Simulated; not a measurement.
All-electron atom: Cr2+ in [Ar] 3d4. All-electron calculation, Dirac Kohn-Sham, exchange-only LDA, spin-unpolarised, spherical densities, point nucleus; open shells fill j = l - 1/2 first. Program: a radial shooting solver on a logarithmic mesh with Libxc functionals.

Normalised radial functions P(r) = r R(r) (large component), r in bohr:

```
   r/bohr * 2s1/2 (the largest magnitude, 1.94, reaches the edge; | marks zero)
 0.005994                             |    *
 0.006867                             |     *
 0.007868                             |     *
 0.008942                             |      *
  0.01024                             |       *
  0.01164                             |        *
  0.01334                             |        *
  0.01516                             |         *
  0.01737                             |          *
  0.01974                             |           *
  0.02262                             |           *
  0.02591                             |            *
  0.02945                             |            *
  0.03374                             |            *
  0.03835                             |            *
  0.04394                             |           *
  0.04994                             |          *
  0.05721                             |        *
  0.06502                             |      *
   0.0745                             |   *
  0.08535                             *
    0.097                         *   |
   0.1111                     *       |
   0.1263                *            |
   0.1447            *                |
   0.1645        *                    |
   0.1884     *                       |
   0.2142   *                         |
   0.2454  *                          |
   0.2811   *                         |
   0.3195     *                       |
    0.366        *                    |
    0.416            *                |
   0.4766                *            |
   0.5417                    *        |
   0.6206                       *     |
   0.7054                         *   |
   0.8081                           * |
   0.9259                            *|
    1.052                             *
    1.206                             *
     1.37                             *
     1.57                             *
    1.784                             *
    2.044                             *
    2.323                             *
    2.662                             *
     3.05                             *
    3.466                             *
    3.971                             *
    4.513                             *
    5.171                             *
    5.877                             *
    6.733                             *
    7.652                             *
    8.767                             *
```

2s1/2: eigenvalue -684.87 eV, 1 radial node at r = 0.0859 bohr, <r> = 0.294 bohr, 90 % of the charge inside 0.456 bohr.

Time and hardware: the calculation behind this took 0.12 s (wall time) on one thread (processor not recorded).
